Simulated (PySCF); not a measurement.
One of the candidates below gave these computed data.

All candidates are C5H7F3O.

* 1H NMR: chemical shifts (computed TMS as zero) by class: 6.07 (1 H), 5.88 (1 H), 5.07 (2 H), 4.69 (2 H), 0.59 (1 H) ppm [GIAO PBE0/pcSseg-1]
* 13C NMR: chemical shifts (computed TMS as zero) by class: 151.1 (1 C), 129.1 (1 C), 126.9 (1 C), 89.2 (1 C), 67.8 (1 C) ppm [GIAO PBE0/pcSseg-1]
* Rotational structure: rotational constants A, B, C: 2.092, 1.318, 1.057 GHz [GFN2-xTB]
* Dipole: 4.49 D [B3LYP/def2-SVPD]
* NMR, other nuclei: isotropic shieldings of nuclei other than C and H, by class: 305 (1 O), 311 (2 F), 431 (1 F) ppm [GIAO PBE0/pcSseg-1]
* UV, strongest line: among the 8 lowest singlet transitions: S4 at 7.22 eV (172 nm, f = 0.205) [TDDFT B3LYP/def2-SVPD]

Gas-phase values; electronic properties from PySCF, density fitting. Levels stand in brackets. One conformer (not necessarily the lowest) at the GFN2-xTB geometry, without solvent, vibrations or thermal averaging. NMR values are class means; diastereotopic atoms form classes of their own.

Question: Which candidate is it?
A. `FC(F)[C@H](F)C1COC1`
B. `C=C(CO)C(F)(F)CF`
C. `C[C@]1(C(F)(F)F)CCO1`
D. `C=CCOC(F)(F)CF`
E. `C=COCCC(F)(F)F`

Answer: B. It is `C=C(CO)C(F)(F)CF`. Numbering: `[CH2:1]=[C:2]([CH2:3][OH:4])[C:5]([F:6])([F:7])[CH2:8][F:9]`. Its formula, C5H7F3O, gives 1 degree of unsaturation: 0 rings and 1 π bond in the structure found. 5 carbons fall into 5 classes; from least to most shielded: fully substituted alkene carbon [C2] (151.1 ppm), terminal =CH2 carbon [C1] (129.1 ppm), CF2 carbon [C5] (126.9 ppm), sp3 C–F carbon [C8] (89.2 ppm), carbinol carbon (C–OH) [C3] (67.8 ppm). Hydrogen classes from least to most shielded: 1 H on a terminal =CH2 carbon, C1 (6.07 ppm), 1 H on a terminal =CH2 carbon, C1 (5.88 ppm), 2 H on an sp3 C–F carbon, C8 (5.07 ppm, a mean of values up to 1.2 ppm apart in this geometry), 2 H on a carbinol carbon (C–OH), C3 (4.69 ppm, a mean of values up to 0.6 ppm apart in this geometry), 1 H on an alcohol oxygen, O4 (0.59 ppm). The other shieldings belong to: 305 ppm, alcohol oxygen [O4]; 311 ppm, fluorine of a CF2 group [F6/F7]; 431 ppm, alkyl fluorine [F9]. The optimised geometry has point group C1 and is an asymmetric top.

The others, at the same levels:
- `C=COCCC(F)(F)F` fails: its computed 13C shifts are 159.9 (1 C), 135.4 (1 C), 87.8 (1 C), 62.6 (1 C), 39.0 (1 C) ppm, 1H shifts are 6.78 (1 H), 4.23 (1 H), 4.09 (1 H), 3.93 (2 H), 2.42 (2 H) ppm and rotational constant A is 3.817 GHz (against 2.092 GHz).
- `C[C@]1(C(F)(F)F)CCO1` fails: its computed 13C shifts are 135.3 (1 C), 85.4 (1 C), 68.1 (1 C), 30.7 (1 C), 23.2 (1 C) ppm, 1H shifts are 4.81 (1 H), 4.60 (1 H), 2.86 (1 H), 2.48 (1 H), 1.57 (3 H) ppm and strongest line among the 8 lowest singlet transitions is S6 at 8.58 eV (145 nm, f = 0.039) (against S4 at 7.22 eV).
- `FC(F)[C@H](F)C1COC1` fails: its computed 13C shifts are 122.7 (1 C), 99.6 (1 C), 76.7 (1 C), 72.2 (1 C), 35.2 (1 C) ppm, 1H shifts are 6.41 (1 H), 5.12 (1 H), 5.10 (1 H), 4.94 (1 H), 4.87 (1 H), 4.76 (1 H), 3.64 (1 H) ppm and strongest line among the 8 lowest singlet transitions is S7 at 8.25 eV (150 nm, f = 0.015) (against S4 at 7.22 eV).
- `C=CCOC(F)(F)CF` fails: its computed 13C shifts are 142.2 (1 C), 129.1 (1 C), 124.9 (1 C), 86.0 (1 C), 69.3 (1 C) ppm, 1H shifts are 6.31 (1 H), 5.69 (1 H), 5.59 (1 H), 4.83 (2 H), 4.75 (2 H) ppm and rotational constant A is 4.225 GHz (against 2.092 GHz).

Each candidate is one conformer, not necessarily the lowest. Dipoles, sizes and rotational constants follow the conformer. The torsions of the flexible species, by atom-mapped SMILES:
- `[CH2:1]=[C:2]([CH2:3][OH:4])[C:5]([F:6])([F:7])[CH2:8][F:9]`: C1–C2–C3–O4 112°, C1–C2–C5–F6 22°, C2–C5–C8–F9 -178°, H–O4–C3–C2 180°
- `[CH2:1]=[CH:2][O:3][CH2:4][CH2:5][C:6]([F:7])([F:8])[F:9]`: C1–C2–O3–C4 -2°, C2–O3–C4–C5 -177°, O3–C4–C5–C6 75°, C4–C5–C6–F7 60°
- `[CH3:1][C@:2]1([C:3]([F:4])([F:5])[F:6])[CH2:7][CH2:8][O:9]1`: C1–C2–C3–F4 -65°
- `[F:1][CH:2]([F:3])[C@H:4]([F:5])[CH:6]1[CH2:7][O:8][CH2:9]1`: F1–C2–C4–F5 -154°, C2–C4–C6–C7 -70°
- `[CH2:1]=[CH:2][CH2:3][O:4][C:5]([F:6])([F:7])[CH2:8][F:9]`: C1–C2–C3–O4 135°, C2–C3–O4–C5 179°, C3–O4–C5–F6 57°, O4–C5–C8–F9 -179°

Wall times with 16 atoms in the input: TDDFT PBE0/def2-SVPD, 41 s; PBE0/pcSseg-1 NMR shielding (5 runs), 22 to 64 s each; TDDFT B3LYP/def2-SVPD (4 runs), 94 s to 1.9 min each. They ran on one thread of Arm Neoverse N1 or Arm Neoverse V2 (where recorded). Each time covers all that its run computed. Some hosts were shared, so the times are rough.
